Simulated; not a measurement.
Ideal-gas functions of GeH3IO (`[OH][GeH2][I]`) at 298.15 K and 1 bar, from a frequency run at PBE0-D4/def2-TZVP.

Molar mass 218.54 g/mol, point group C1 (symmetry number 1), electronic degeneracy 1, moments of inertia 41.737, 386.794, 420.836 u Å². Harmonic wavenumbers (cm⁻¹, unscaled): 147, 230, 257, 495, 645, 715, 772, 852, 946, 2158, 2206, 3890.

Use S(trans) = R[1.5 ln M + 2.5 ln T − 1.1517]; rotational temperatures θ = 24.2544 K / I; S(rot) = R[ln(√π/σ · √(T³/θAθBθC)) + 1.5]; for each mode x = 1.438777 ν̃/T, S = R[x/(eˣ − 1) − ln(1 − e⁻ˣ)] and H = RT x/(eˣ − 1); 1 cm⁻¹ = 0.0119627 kJ/mol; R = 8.31446 J/(mol·K).

By hand: the entropy, in J/(mol·K).

Translation 176.0. Rotation: θ = 0.5811, 0.0627, 0.0576 K, giving 113.9. Vibration, mode by mode: 11.34, 7.86, 7.04, 2.81, 1.58, 1.21, 0.97, 0.71, 0.49, 0.00, 0.00, 0.00, in all 34.0. Electronic 0.0. Sum 323.9 J/(mol·K).

By hand: H − E and G − E in kJ/mol, counted from the electronic energy.

Zero-point energy ½ × 13313 × 0.0119627 = 79.6; thermal vibration 6.1; translation, rotation and pV give 4 RT = 9.9. H − E = 95.6 kJ/mol, and G − E = 95.6 − 298.15 × 323.9/1000 = -1.0 kJ/mol.

Vibration gives 10 % of the entropy, 11.3 J/(mol·K) of it from the mode under 150 cm⁻¹: soft modes count most, and the harmonic formula is weakest for them. The sum counts one conformer and one mirror image; others add a mixing term.

Wall-clock times of runs on this molecule (6 atoms): PBE0-D4/def2-TZVP relaxation, 43 s; PBE0-D4/def2-TZVP vibrational analysis, 2.5 min. They ran on 4 threads (processor not recorded). The program was a development build.
